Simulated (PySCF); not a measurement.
Isomers of C5H12Si side by side.

PySCF, CAM-B3LYP/def2-SVPD, density fitting, gas phase; each molecule at its own PBE0-D3(BJ)/def2-SVP geometry, one conformer. Singlet excitations by full TDDFT with frozen cores, triplets by Tamm–Dancoff TDDFT and ionisation energies by ΔSCF, from the lowest of the holes tried. 

Torsions of the conformers computed, which needn't be the lowest (atom-mapped SMILES):
- `[CH3:1]/[CH:2]=[C:3](\[CH3:4])[CH2:5][SiH3:6]`: C2–C3–C5–Si6 -100°
- `[CH2:1]=[C:2]([CH3:3])[CH2:4][CH2:5][SiH3:6]`: C1–C2–C4–C5 -116°, C2–C4–C5–Si6 56°
- `[CH3:1][CH:2]([CH3:3])[C@H:4]1[CH2:5][SiH2:6]1`: C1–C2–C4–C5 73°
- `[CH2:1]=[CH:2][SiH2:3][CH2:4][CH2:5][CH3:6]`: C1–C2–Si3–C4 123°, C2–Si3–C4–C5 179°, Si3–C4–C5–C6 180°
- `[CH2:1]=[CH:2][Si:3]([CH3:4])([CH3:5])[CH3:6]`: C1–C2–Si3–C4 -121°
- `[CH2:1]=[CH:2][CH2:3][CH2:4][CH2:5][SiH3:6]`: C1–C2–C3–C4 121°, C2–C3–C4–C5 179°, C3–C4–C5–Si6 178°

The conformers of `C[SiH]1CCCC1` aren't listed.

Reference: `C/C=C(\C)C[SiH3]`, with HOMO energy -7.74 eV, LUMO energy 1.12 eV, lowest singlet excitation 6.09 eV, lowest triplet excitation 3.93 eV, mean polarisability 91.4 au and vertical ionisation energy 8.40 eV.

Changes against it:

```csv
molecule,Δ electronic energy (kcal/mol),Δ HOMO energy (eV),Δ LUMO energy (eV),Δ lowest singlet excitation (eV),Δ lowest triplet excitation (eV),Δ mean polarisability (au),Δ vertical ionisation energy (eV)
C=C[SiH2]CCC,-1.4,-1.32,-0.36,+0.62,+0.28,-0.5,+1.41
C[SiH]1CCCC1,-27.2,-1.45,+0.20,+1.55,+3.50,-7.4,+1.50
C=C[Si](C)(C)C,-20.1,-1.20,-0.17,+0.50,+0.31,-3.6,+1.29
C=CCCC[SiH3],+3.6,-1.01,+0.06,+1.21,+0.43,+0.6,+1.19
```

Rows whose labels were lost:

```
row  Δ electronic energy (kcal/mol)  Δ HOMO energy (eV)  Δ LUMO energy (eV)  Δ lowest singlet excitation (eV)  Δ lowest triplet excitation (eV)  Δ mean polarisability (au)  Δ vertical ionisation energy (eV)
  P                            +1.2               -0.75               -0.02                             +0.80                             +0.36                        -2.3                              +0.85
  Q                           +11.0               -0.21               +0.03                             +0.19                             +1.00                        -2.5                              +0.28
```

Q: Which row belongs to which of `C=C(C)CC[SiH3]` and `CC(C)[C@H]1C[SiH2]1`?

A: P = `C=C(C)CC[SiH3]` and Q = `CC(C)[C@H]1C[SiH2]1`. P and Q are told apart most clearly by the electronic energy (+1.2 against +11.0 kcal/mol).

Q: Which row has the smallest HOMO–LUMO gap and which the largest, and does the HOMO or the LUMO shift more there?

A: Smallest, counted from the reference: Q, +0.24 eV (HOMO -0.21, LUMO +0.03), the larger shift being that of the HOMO. Largest: `C[SiH]1CCCC1`, +1.65 eV (HOMO -1.45, LUMO +0.20), the larger shift being that of the HOMO. The gap of the reference itself lies below all of them.

Run times: 7 timed runs behind this (TDDFT CAM-B3LYP/def2-SVPD; inputs of 18 atoms) needed 63 s to 3.9 min of wall time each (median 2.8 min), on one thread of various Arm Neoverse and Intel Xeon processors (where recorded). Some hosts were shared with other jobs.
